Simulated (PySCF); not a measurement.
Cr(O)(OH)4 (CrH₄O₅), SMILES [O]=[Cr]([OH])([OH])([OH])[OH], multiplicity 1. Atoms are numbered in the order given.

```xyz
10

Cr    -0.0999     0.1247     0.0000
O     -0.3308     1.6583     0.0000
O      0.6073    -1.6031     0.0000
H      1.5751    -1.6416     0.0000
O     -0.9574    -0.2850    -1.4615
H     -0.7126    -1.2098    -1.6507
O      1.6898     0.4695     0.0000
H      1.8363     1.4301     0.0000
O     -0.9574    -0.2850     1.4615
H     -0.7126    -1.2098     1.6507
```

Geometry optimised at B3LYP-D3(BJ)/def2-SVP. The spin state was assumed, not searched. The values are those of a single conformer.

Calculation: CAM-B3LYP/def2-TZVP run with PySCF.

ESP charges are fitted to the potential on shells at 1.4 to 2.0 van der Waals radii. Atomic charges (e):

| atom | Löwdin | IAO | Mulliken | ESP fit | meta-Löwdin |
|---|---|---|---|---|---|
| Cr1 | 0.26 | 1.63 | 1.29 | 1.13 | 1.51 |
| O2 | -0.08 | -0.33 | -0.38 | -0.25 | -0.30 |
| O3 | -0.33 | -0.80 | -0.65 | -0.83 | -0.77 |
| H4 | 0.16 | 0.37 | 0.34 | 0.47 | 0.35 |
| O5 | -0.17 | -0.64 | -0.55 | -0.57 | -0.60 |
| H6 | 0.19 | 0.38 | 0.36 | 0.44 | 0.37 |
| O7 | -0.23 | -0.70 | -0.56 | -0.69 | -0.67 |
| H8 | 0.17 | 0.36 | 0.33 | 0.42 | 0.35 |
| O9 | -0.17 | -0.64 | -0.55 | -0.57 | -0.60 |
| H10 | 0.19 | 0.38 | 0.36 | 0.44 | 0.37 |
